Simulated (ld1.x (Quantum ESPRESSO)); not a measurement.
Transferability test, RRKJ potential for sulfur

- Element: S (Z = 16)
- Generator: ld1.x (Quantum ESPRESSO) 7.5
- Type: norm-conserving RRKJ (Kleinman–Bylander form)
- Functional: PBE
- Relativity: scalar-relativistic
- Frozen core: [He]
- Valence charge: 14
- Reference configuration: 2s2 2p6 3s2 3p4
- Partial waves: 2s (bound): rc 0.50 bohr; 2p (bound): rc 0.60 bohr
- Local potential: all-electron potential smoothed inside 0.45 bohr (lloc = -2)
- Core correction: a·sin(br)/r model core inside 0.40 bohr

Occupied shells without a wave of their own: 3p, 3s. They enter only through the test configuration that unscreens the potential, and ld1.x also counts them in the model core charge.

Energies are relative to the spin-unpolarised reference configuration 2s2 2p6 3s2 3p4; without spin polarisation the order of configurations can differ from experiment.

ld1.x takes every shell without a wave as core, so the model core holds the 3p, 3s electrons as well and exchange and correlation see them twice. This cancels in the reference configuration, but the file is broken for other ones, and its errors say nothing about a proper core correction.

```csv
valence configuration,charge,ΔE all-electron (eV),error AE − PS (meV)
2s2 2p6 3s2 3p3,+1,11.769,+35
2s2 2p6 3s2 3p2,+2,34.053,-138
2s2 2p6 3s2 3p1,+3,68.094,-596
2s2 2p6 3s1 3p4,+1,22.648,-99
2s2 2p6 3s2 3p3.5,+0.5,4.660,+40
2s1 2p6 3s2 3p4,+1,227.314,-405
2s2 2p6 3s1 3p5,0,10.311,-143
```

Run time: the calculation behind this took 1.3 s of wall time on one thread (processor not recorded).
